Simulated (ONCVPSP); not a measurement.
# Pseudopotential generation for germanium (Ge): ONCV, PBE, fully relativistic.

The input file (ONCVPSP 4.0.1):

```
# ATOM AND REFERENCE CONFIGURATION
# atsym  z   nc   nv     iexc    psfile
  Ge 32.00    6    2        4      upf
#
#   n    l    f
    1    0    2.00
    2    0    2.00
    2    1    6.00
    3    0    2.00
    3    1    6.00
    3    2   10.00
    4    0    1.00
    4    1    3.00
#
# PSEUDOPOTENTIAL AND OPTIMIZATION
# lmax
    2
#
#   l,   rc,      ep,       ncon, nbas, qcut
    0    1.30    0.00    3    7    4.90
    1    1.55    0.00    3    6    6.10
    2    1.55    0.44    4    8    5.60
#
# LOCAL POTENTIAL
# lloc, lpopt,  rc(5),   dvloc0
    4    5    0.90    1.00
#
# VANDERBILT-KLEINMAN-BYLANDER PROJECTORs
# l, nproj, debl
    0    2    1.20
    1    2    2.00
    2    2    1.40
#
# MODEL CORE CHARGE
# icmod, fcfact, rcfact
    3    4.50    1.10
#
# LOG DERIVATIVE ANALYSIS
# epsh1, epsh2, depsh
   -2.00    5.00    0.02
#
# OUTPUT GRID
# rlmax, drl
    6.00    0.01
#
# TEST CONFIGURATIONS
# ncnf
    4
# nvcnf
#   n    l    f
    2
    4    0    2.00
    4    1    2.00
#
    2
    4    0    2.00
    4    1    1.00
#
    2
    4    0    2.00
    4    1    0.00
#
    2
    4    0    1.00
    4    1    0.00
#
```

Command:

```bash
oncvpspr.x < Ge.dat > Ge.out
```

Resulting log (shortened: citation, most of the input echo, consistency checks and plot data are left out):

```
ONCVPSP  (Optimized Norm-Conservinng Vanderbilt PSeudopotential)
relativistic version 4.0.1

#   n    l    f        energy (Ha)
    1    0    2.00    -4.0276178D+02
    2    0    2.00    -5.0455748D+01
    2    1    6.00    -4.3713964D+01    -4.4885289D+01
    3    0    2.00    -6.2557185D+00
    3    1    6.00    -4.2621567D+00    -4.4193072D+00
    3    2   10.00    -1.1320858D+00    -1.1536333D+00
    4    0    1.00    -4.6613701D-01
    4    1    3.00    -1.6597151D-01    -1.7349046D-01

Reference configufation results
  iterations    26
  all-electron total energy (Ha)   -2.09863972D+03

Begin loop to  construct optimized pseudo wave functions
and semi-local pseudopoentials for all angular momenta

   Wellstate for l =  0  n =  5 kap= -1
     eigenvalue =   0.7339
     asymptotic potential =   1.2339
     half-point radius =  3.5547

Calculating optimized projector #   1

 for l=   0

    Fraction of norm inside rc  0.131576
    Optimizing pswf for qcut=   4.89 a_B^-1,  ecut=  11.97 Ha
    Residual kinetic energy error=  1.92D-03 Ha

    Energy error per electron        Cutoff
         Ha          eV             Ha
         0.01000     0.27211        5.65
         0.00100     0.02721       29.36
         0.00010     0.00272       89.16
         0.00001     0.00027      150.10

Calculating optimized projector #   2

 for l=   0

    Fraction of norm inside rc  0.085597
    Optimizing pswf for qcut=   4.89 a_B^-1,  ecut=  11.97 Ha
    Residual kinetic energy error=  1.02D-03 Ha

    Energy error per electron        Cutoff
         Ha          eV             Ha
         0.01000     0.27211        7.47
         0.00100     0.02721       12.20
         0.00010     0.00272      122.35
         0.00001     0.00027      144.02

   Wellstate for l =  1  n =  5 kap= -2
     eigenvalue =   1.8340
     asymptotic potential =   2.3340
     half-point radius =  2.7975

Calculating optimized projector #   1

 for l=   1

    Fraction of norm inside rc  0.110145
    Optimizing pswf for qcut=   6.11 a_B^-1,  ecut=  18.64 Ha
    Residual kinetic energy error=  4.26D-05 Ha

    Energy error per electron        Cutoff
         Ha          eV             Ha
         0.01000     0.27211        1.91
         0.00100     0.02721        6.56
         0.00010     0.00272       12.93
         0.00001     0.00027       49.31

Calculating optimized projector #   2

 for l=   1

    Fraction of norm inside rc  0.191983
    Optimizing pswf for qcut=   6.11 a_B^-1,  ecut=  18.64 Ha
    Residual kinetic energy error=  8.32D-03 Ha

    Energy error per electron        Cutoff
         Ha          eV             Ha
         0.01000     0.27211       17.54
         0.00100     0.02721       61.44
         0.00010     0.00272       97.22

   Wellstate for l =  1  n =  5 kap=  1
     eigenvalue =   1.8265

Calculating optimized projector #   1

 for l=   1

    Fraction of norm inside rc  0.118658
    Optimizing pswf for qcut=   6.11 a_B^-1,  ecut=  18.64 Ha
    Residual kinetic energy error=  2.84D-05 Ha

    Energy error per electron        Cutoff
         Ha          eV             Ha
         0.01000     0.27211        2.06
         0.00100     0.02721        7.07
         0.00010     0.00272       10.63
         0.00001     0.00027       46.58

Calculating optimized projector #   2

 for l=   1

    Fraction of norm inside rc  0.196381
    Optimizing pswf for qcut=   6.11 a_B^-1,  ecut=  18.64 Ha
    Residual kinetic energy error=  6.07D-03 Ha

    Energy error per electron        Cutoff
         Ha          eV             Ha
         0.01000     0.27211       15.29
         0.00100     0.02721       59.02
         0.00010     0.00272       93.55

   Wellstate for l =  2  n =  4 kap= -3
     eigenvalue =   0.4400
     asymptotic potential =   0.9400
     half-point radius =  3.7742

   Wellstate for l =  2  n =  5 kap= -3
     eigenvalue =   1.8400
     asymptotic potential =   2.3400
     half-point radius =  3.4421

Calculating optimized projector #   1

 for l=   2

    Fraction of norm inside rc  0.068747
    Optimizing pswf for qcut=   5.60 a_B^-1,  ecut=  15.65 Ha
    Residual kinetic energy error=  2.85D-02 Ha

    Energy error per electron        Cutoff
         Ha          eV             Ha
         0.01000     0.27211       34.15
         0.00100     0.02721       92.47
         0.00010     0.00272      118.87
         0.00001     0.00027      170.13

Calculating optimized projector #   2

 for l=   2

    Fraction of norm inside rc  0.138172
    Optimizing pswf for qcut=   5.60 a_B^-1,  ecut=  15.65 Ha
    Residual kinetic energy error=  7.93D-02 Ha

    Energy error per electron        Cutoff
         Ha          eV             Ha
         0.01000     0.27211       98.05
         0.00100     0.02721      126.92
         0.00010     0.00272      163.23

   Wellstate for l =  2  n =  4 kap=  2
     eigenvalue =   0.4400

   Wellstate for l =  2  n =  5 kap=  2
     eigenvalue =   1.8383

Calculating optimized projector #   1

 for l=   2

    Fraction of norm inside rc  0.068897
    Optimizing pswf for qcut=   5.60 a_B^-1,  ecut=  15.65 Ha
    Residual kinetic energy error=  2.70D-02 Ha

    Energy error per electron        Cutoff
         Ha          eV             Ha
         0.01000     0.27211       33.10
         0.00100     0.02721       92.16
         0.00010     0.00272      115.99
         0.00001     0.00027      169.23

Calculating optimized projector #   2

 for l=   2

    Fraction of norm inside rc  0.139175
    Optimizing pswf for qcut=   5.60 a_B^-1,  ecut=  15.65 Ha
    Residual kinetic energy error=  8.00D-02 Ha

    Energy error per electron        Cutoff
         Ha          eV             Ha
         0.01000     0.27211       95.20
         0.00100     0.02721      126.82
         0.00010     0.00272      163.00

Construct Vanderbilt / Kleinmman-Bylander projectors

B matrix Hermiticity error, ll=  0  kap= -1
   1   2    6.4703D-05

  Orthonormal projector coefficients  3.6603E+01  6.2615E+00

B matrix Hermiticity error, ll=  1  kap= -2
   1   2    1.0514D-04

  Orthonormal projector coefficients  1.0029E+01  2.2853E+00

B matrix Hermiticity error, ll=  1  kap=  1
   1   2    1.0848D-04

  Orthonormal projector coefficients  9.0176E+00  2.0852E+00

B matrix Hermiticity error, ll=  2  kap= -3
   1   2    6.0552D-05

  Orthonormal projector coefficients -1.8683E+01  8.9899E+00

B matrix Hermiticity error, ll=  2  kap=  2
   1   2    6.0484D-05

  Orthonormal projector coefficients -1.8742E+01  8.7033E+00

 Orthonormal scalar projector coefficients, l =  1
  9.6779E+00  2.2281E+00  4.2534E-03  2.0578E-04

 Orthonormal spin-orbit projector coefficients, l =  1
  9.4475E-01 -1.8074E-01  5.2143E-02 -8.4791E-03

 Orthonormal scalar projector coefficients, l =  2
 -1.8705E+01  8.8740E+00 -2.0867E-04  1.4401E-04

 Orthonormal spin-orbit projector coefficients, l =  2
  2.2818E-01 -9.7081E-02  1.4124E-02 -7.0863E-03

Model core correction analysis
  based on d2Exc/dn_idn_j

d2excae - all-electron derivatives

   -2.743073D-02   -2.019363D-02
   -2.019400D-02   -1.989043D-02

d2excps - pseudofunction derivatives with no core correction

   -4.585555D-02   -3.047555D-02
   -3.048393D-02   -2.794922D-02

rms 2nd derivative error    1.240986E-02

rmatch, rhocmatch    1.5479    0.5965

Teter function model core charge with specified parameters

d2excps - pseudofunction derivatives with core correction

   -4.003333D-02   -2.831532D-02
   -2.832039D-02   -2.738022D-02

rms 2nd derivative error    9.312927E-03

Pseudoatom total energy   -3.506501

Diagnostic tests using Vanderbilt-Kleinman-Bylander pseudopotentials
  relativistic with J = L +/- 1/2 projectors

   l  kap   rcore       rmatch      e in        delta e    norm test   slope test

   0  -1   1.3013542   1.3408661  -0.4661370  -0.0000665   0.9999170   1.0002304
run_diag_r: lschvkbbe ERROR   2   0  -1  60  7.33862986E-01  6.10476687E-01
   0  -1   1.3013542   1.3408661   0.7338630  -0.1233863   0.0240297   0.0645542

   1  -2   1.5571661   1.6044450  -0.1659715  -0.0000197   0.9999224   1.0001090
   1   1   1.5571661   1.6044450  -0.1734905  -0.0000096   0.9999527   1.0001240
   1  -2   1.5571661   1.6044450   1.8340285   0.0005865   1.0000926   1.0000926
   1   1   1.5571661   1.6044450   1.8187942   0.0005013   1.0001204   1.0001204

   2  -3   1.5571661   1.6044450   0.4400000   0.0000132   1.0003593   1.0003593
   2   2   1.5571661   1.6044450   0.4382727   0.0000192   1.0003560   1.0003560
run_diag_r: lschvkbbe ERROR   2   2  -3  60  1.83999999E+00  1.60599999E+00
   2  -3   1.5571661   1.6044450   1.8400000  -0.2340000   0.2907412   0.0630974
run_diag_r: lschvkbbe ERROR   2   2   2  60  1.83746906E+00  1.60372216E+00
   2   2   1.5571661   1.6044450   1.8374691  -0.2337469   0.2842675   0.0502320

Diagnostic tests using Vanderbilt-Kleinman-Bylander pseudopotentials
  relativistic with scalar and spin-orbit non-local projectors

   l  kap   rcore       rmatch      e in        delta e    norm test   slope test

   0  -1   1.3013542   1.3408661  -0.4661370  -0.0000665   0.9999170   1.0002304
run_diag_r: lschvkbbe ERROR   2   0  -1  60  7.33862986E-01  6.10476687E-01
   0  -1   1.3013542   1.3408661   0.7338630  -0.1233863   0.0240297   0.0645542

   1  -2   1.5571661   1.6044450  -0.1659715  -0.0001540   0.9994198   1.0008862
   1   1   1.5571661   1.6044450  -0.1734905  -0.0001567   0.9994462   1.0010298
   1  -2   1.5571661   1.6044450   1.8340285  -0.0002756   0.9998884   0.9998884
   1   1   1.5571661   1.6044450   1.8187942  -0.0004167   0.9999408   0.9999408

   2  -3   1.5571661   1.6044450   0.4400000   0.0000980   1.0003319   1.0003319
   2   2   1.5571661   1.6044450   0.4382727   0.0001046   1.0003293   1.0003293
run_diag_r: lschvkbbe ERROR   2   2  -3  60  1.83999999E+00  1.60599999E+00
   2  -3   1.5571661   1.6044450   1.8400000  -0.2340000   0.2907308   0.0630719
run_diag_r: lschvkbbe ERROR   2   2   2  60  1.83746906E+00  1.60372216E+00
   2   2   1.5571661   1.6044450   1.8374691  -0.2337469   0.2842571   0.0502107

Ghost test for J = L + 1/2

 Testing for bound ghosts
   n   l    E NL Schr. Eq   E Basis Diag.   E Cutoff

       0                       -4.300954    152.96  WARNING - GHOST(-)
   1   0       -0.466203       -0.420714    152.96

   2   1       -0.165991       -0.115032     62.55

       2                       -0.813379    140.30  WARNING - GHOST(-)

 Testing for highly-localized positive-energy ghosts
       l    <radius>/rc     E Basis Diag.   E Cutoff

       0        0.394250       30.126204    152.96  WARNING - GHOST(+)

       1        0.510832        3.535204     62.55  WARNING - GHOST(+)

Ghost test for J = L - 1/2

 Testing for bound ghosts
   n   l    E NL Schr. Eq   E Basis Diag.   E Cutoff

       0                       -4.300954    152.96  WARNING - GHOST(-)
   1   0       -0.466203       -0.420714    152.96

   2   1       -0.173500       -0.125688     62.55

       2                       -0.819427    140.30  WARNING - GHOST(-)

 Testing for highly-localized positive-energy ghosts
       l    <radius>/rc     E Basis Diag.   E Cutoff

       0        0.394250       30.126204    152.96  WARNING - GHOST(+)

       1        0.572441        3.689692     62.55  WARNING - GHOST(+)

Test configuration 0

   n   l kap    f        eae           eps        diff
   1   0  -1  2.0000 -402.76178498
   2   0  -1  2.0000  -50.45574819
   2   1  -2  4.0000  -43.71396445
   2   1   1  2.0000  -44.88528875
   3   0  -1  2.0000   -6.25571852
   3   1  -2  4.0000   -4.26215673
   3   1   1  2.0000   -4.41930723
   3   2  -3  6.0000   -1.13208585
   3   2   2  4.0000   -1.15363333
   4   0  -1  1.0000   -0.46613701   -0.46620349   -6.65E-05
   4   1  -2  2.0000   -0.16597151   -0.16599125   -1.97E-05
   4   1   1  1.0000   -0.17349046   -0.17350009   -9.62E-06

    Total energies and differences
      AE_ref= -2.09863972E+03  AE_tst= -2.09863972E+03  dif=  0.00E+00
      PS_ref= -3.50650052E+00  PS_tst= -3.50650052E+00  dif=  4.44E-16
      PSP excitation error= -4.44E-16

Test configuration 1

   n   l kap    f        eae           eps        diff
   1   0  -1  2.0000 -402.69500252
   2   0  -1  2.0000  -50.39184599
   2   1  -2  4.0000  -43.65005038
   2   1   1  2.0000  -44.82135545
   3   0  -1  2.0000   -6.18984873
   3   1  -2  4.0000   -4.19647487
   3   1   1  2.0000   -4.35362269
   3   2  -3  6.0000   -1.06824963
   3   2   2  4.0000   -1.08974208
   4   0  -1  2.0000   -0.43103540   -0.43081523    2.20E-04
   4   1  -2  1.3333   -0.14091851   -0.14069719    2.21E-04
   4   1   1  0.6667   -0.14778072   -0.14755123    2.29E-04

    Total energies and differences
      AE_ref= -2.09863972E+03  AE_tst= -2.09893258E+03  dif= -2.93E-01
      PS_ref= -3.50650052E+00  PS_tst= -3.79941206E+00  dif= -2.93E-01
      PSP excitation error=  4.88E-05

Test configuration 2

   n   l kap    f        eae           eps        diff
   1   0  -1  2.0000 -403.02989821
   2   0  -1  2.0000  -50.72401824
   2   1  -2  4.0000  -43.98255626
   2   1   1  2.0000  -45.15390566
   3   0  -1  2.0000   -6.52154486
   3   1  -2  4.0000   -4.52820192
   3   1   1  2.0000   -4.68534547
   3   2  -3  6.0000   -1.39927099
   3   2   2  4.0000   -1.42079367
   4   0  -1  2.0000   -0.72969703   -0.72978897   -9.19E-05
   4   1  -2  0.6667   -0.41020880   -0.40974503    4.64E-04
   4   1   1  0.3333   -0.41916275   -0.41872225    4.40E-04

    Total energies and differences
      AE_ref= -2.09863972E+03  AE_tst= -2.09865893E+03  dif= -1.92E-02
      PS_ref= -3.50650052E+00  PS_tst= -3.52609886E+00  dif= -1.96E-02
      PSP excitation error=  3.87E-04

Test configuration 3

   n   l kap    f        eae           eps        diff
   1   0  -1  2.0000 -403.43890911
   2   0  -1  2.0000  -51.12672019
   2   1  -2  4.0000  -44.38598360
   2   1   1  2.0000  -45.55743236
   3   0  -1  2.0000   -6.92308166
   3   1  -2  4.0000   -4.92969802
   3   1   1  2.0000   -5.08685482
   3   2  -3  6.0000   -1.79891285
   3   2   2  4.0000   -1.82050702
   4   0  -1  2.0000   -1.07478397   -1.07487469   -9.07E-05
   4   1  -2  0.0000   -0.72415412   -0.72415412    0.00E+00
   4   1   1  0.0000   -0.73539705   -0.73539705    0.00E+00

    Total energies and differences
      AE_ref= -2.09863972E+03  AE_tst= -2.09809143E+03  dif=  5.48E-01
      PS_ref= -3.50650052E+00  PS_tst= -2.95943495E+00  dif=  5.47E-01
      PSP excitation error=  1.22E-03

Test configuration 4

   n   l kap    f        eae           eps        diff
   1   0  -1  2.0000 -403.96842999
   2   0  -1  2.0000  -51.64325114
   2   1  -2  4.0000  -44.90355644
   2   1   1  2.0000  -46.07517394
   3   0  -1  2.0000   -7.43962006
   3   1  -2  4.0000   -5.44570828
   3   1   1  2.0000   -5.60294639
   3   2  -3  6.0000   -2.30964673
   3   2   2  4.0000   -2.33141579
   4   0  -1  1.0000   -1.48653420   -1.48068643    5.85E-03
   4   1  -2  0.0000   -1.10028663   -1.10028663    0.00E+00
   4   1   1  0.0000   -1.11433463   -1.11433463    0.00E+00

    Total energies and differences
      AE_ref= -2.09863972E+03  AE_tst= -2.09681287E+03  dif=  1.83E+00
      PS_ref= -3.50650052E+00  PS_tst= -1.68249379E+00  dif=  1.82E+00
      PSP excitation error=  2.84E-03
```

Note: ghosts flagged at negative energy: s at -117.0 eV, d5/2 at -22.1 eV, d3/2 at -22.3 eV; GHOST(+) flagged for p3/2 at 96.2 eV, p1/2 at 100.4 eV. A true bound ghost makes a file unfit for plane-wave use.

The run took about 5.6 s on one core of a shared server CPU.
